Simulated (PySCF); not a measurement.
triflic acid (CHF₃O₃S), singlet, at a GFN2-xTB geometry.

Here is a job for PySCF.
```python
from pyscf import gto, scf, dft

mol = gto.M(
    atom='''
O     1.41469782   -0.49779905   -1.06169565
S     0.80886675    0.30104012    0.16311669
O     1.27034678   -0.28302073    1.37173556
O     0.90598970    1.68891681   -0.07270317
C    -0.97345522   -0.20872619   -0.06496558
F    -1.73274043    0.25154402    0.91428660
F    -1.43423367    0.23041401   -1.22337302
F    -1.01685156   -1.53813106   -0.06070275
H     1.82502020   -1.32350365   -0.79066498
''',
    basis='sto-3g',
    verbose=4,
)

mf = dft.RKS(mol)
mf.xc = 'b3lyp'
mf.kernel()
mf.analyze()
```

Predict the total energy from B3LYP/STO-3G in PySCF.

-949.2502 Eh

Estimate the HOMO-LUMO gap that B3LYP/STO-3G returns for this input.

7.90 eV

Give the dipole moment at the level B3LYP/STO-3G.

2.07 D

What number of basis functions does B3LYP/STO-3G give?

45

What is the computed nuclear repulsion energy (B3LYP/STO-3G)?

570.1662 Eh

Give the HOMO energy at the level B3LYP/STO-3G.

-3.68 eV
